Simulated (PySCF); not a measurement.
**How methods differ on the ionisation energy of Rn**

Rn [Rn] (1S) → Rn⁺ [Xe] 4f14 5d10 6s2 6p5 (2P), as a difference of total energies. Calculation: PySCF 2.14, in aug-cc-pVQZ-DK3; the spin-free X2C one-electron Hamiltonian (Gaussian nucleus). Correlated levels: valence: [Xe] 4f14 5d10 frozen. The calculations carry no spin-orbit coupling.

| method | ionisation energy (eV) |
| --- | --- |
| UHF | 10.758 |
| MP2 (valence) | 11.640 |
| SCS-MP2 (valence) | 11.598 |
| CCSD (valence) | 11.596 |
| CCSD(T) (valence) | 11.646 |

Problem. How much does correlation contribute at CCSD(T) (valence)?

Solution. 11.646 − (10.758) = 0.888 eV, measured against UHF.

A first-order spin-orbit estimate (lowest level to lowest level, LS coupling) adds -1.124 eV.

Errors of the correlated levels include the incompleteness of this basis and the frozen core.

For comparison: 10.748 eV (measured; NIST Atomic Spectra Database, ionization energies).
